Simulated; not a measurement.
Spin states of CH6Si2 ([SiH3][C][SiH3]). Each multiplicity (1, 3) was relaxed separately from this start (or a copy with other small noise):

```xyz
9

Si     1.4469     0.3970     0.2306
C     -0.0661     0.8450    -0.7854
Si    -1.4432    -0.3197    -0.3354
H      1.8802    -0.9799    -0.0354
H      1.1444     0.5622     1.6490
H      2.5452     1.3523    -0.0816
H     -2.6437     0.0294    -1.1360
H     -1.7751    -0.1667     1.0919
H     -1.0886    -1.7197    -0.5977
```

Charge 0. Energies are electronic, without zero-point terms. Only these multiplicities were tried. The multiplicity alone is fixed; the spatial state is the one that the search reached.

Results with B3LYP (VWN5)/def2-TZVP (unrestricted):

```json
[
 {"state": "broken-symmetry M_S = 0 state", "ΔE (kcal/mol)": "7.8", "<S²>": "1.01", "point group": "D3h", "bonding": "same bonds", "Hessian": "minimum"},
 {"state": "triplet", "ΔE (kcal/mol)": "0.0", "<S²>": "2.01", "point group": "D3h", "bonding": "same bonds", "Hessian": "minimum"}
]
```

- broken-symmetry M_S = 0 state: Bond lengths (Å): Si1–C2 1.817, Si1–H4 1.486, Si1–H5 1.486, Si1–H6 1.485, C2–Si3 1.817, Si3–H7 1.485, Si3–H8 1.486, Si3–H9 1.486; angles (°): C2–Si1–H4 110.4, C2–Si1–H5 110.4, C2–Si1–H6 110.3, H4–Si1–H5 108.6, H4–Si1–H6 108.6, H5–Si1–H6 108.6, Si1–C2–Si3 178.8, C2–Si3–H7 110.3 (the first ones only).
- triplet: Bonds (Å): Si1–C2 1.821, Si1–H4 1.485, Si1–H5 1.485, Si1–H6 1.485, C2–Si3 1.821, Si3–H7 1.485, Si3–H8 1.485, Si3–H9 1.485; angles (°): C2–Si1–H4 110.3, C2–Si1–H5 110.3, C2–Si1–H6 110.3, H4–Si1–H5 108.6, H4–Si1–H6 108.6, H5–Si1–H6 108.6, Si1–C2–Si3 180.0, C2–Si3–H7 110.3 (the first ones only).

broken-symmetry M_S = 0 state: With <S²> = 1.01, this M_S = 0 solution mixes singlet and triplet and is not a pure singlet.
